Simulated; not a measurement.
Co(PH2)(CO)4 (C₄H₂CoO₄P), relaxed as a singlet with RKS r2SCAN-D4/def2-SVP, starting from the GFN2-xTB geometry. Force threshold 0.02 eV/Å.

Start:

Cartesian coordinates in Å:
```
Co 0.155 -0.373 0.252
P -0.157 1.885 -0.466
H 0.013 1.751 -1.839
H -1.539 1.941 -0.589
C 0.355 -2.054 0.775
O 0.504 -3.126 1.128
C 1.872 -0.072 -0.261
O 2.900 0.217 -0.654
C -1.063 -0.622 -1.050
O -1.834 -0.728 -1.888
C -0.410 0.313 1.839
O -0.797 0.866 2.755
```

| step | energy (eV) | largest force component (eV/Å) | SCF passes |
| --- | --- | --- | --- |
| 1 | -59262.6286 | 1.559 | 43 |
| 2 | -59262.7131 | 0.338 | 25 |
| 3 | -59262.7405 | 0.289 | 23 |
| 4 | -59262.7485 | 0.162 | 22 |
| 5 | -59262.7552 | 0.199 | 22 |
| 6 | -59262.7580 | 0.061 | 22 |
| 7 | -59262.7587 | 0.010 | 23 |

Force components are those of the run's own axes.

End:

```csv
atom,x (Å),y (Å),z (Å)
Co1,0.151,-0.298,0.227
P2,-0.162,1.948,-0.525
H3,-0.047,1.729,-1.935
H4,-1.592,1.964,-0.598
C5,0.318,-1.990,0.721
O6,0.425,-3.086,1.038
C7,1.866,-0.030,-0.206
O8,2.962,0.150,-0.494
C9,-1.051,-0.623,-1.036
O10,-1.828,-0.862,-1.850
C11,-0.356,0.340,1.822
O12,-0.686,0.759,2.837
```

By distances, no bond broke or formed. The bond that changes most is P2–H4, from 1.39 to 1.43 Å (atoms count from 1).

No frequencies were taken in this run, so the end may be a saddle point.

Run time 16 s (2 threads of AMD EPYC 7R13 on a shared host and a share (18 GiB) of an NVIDIA H100 80GB HBM3), peak host memory 0.84 GiB.
